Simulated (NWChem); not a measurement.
```csv
,SMILES,formula,geometry optimised at
A,[Si](S)Br,"SiHSBr, singlet",PBE0/def2-SVP
B,C(=O)=[N][AlH2],CH2AlNO,PBE-D3(BJ)/def2-SVP
C,C[O][Cd][F],CH3CdFO,PBE0/def2-SVP
D,[NH2][Pb][F],"PbNH2F, singlet",PBE0/def2-SVP
```

Task: Rank by vertical ionisation energy (ΔSCF), lowest first, as NWChem gives it at r2SCAN/def2-SVP; def2 core potentials past Kr. Flexible species stand in one conformer each, which need not be the lowest.

Result: D (8.95 eV), A (9.17 eV), C (9.52 eV), B (10.18 eV)
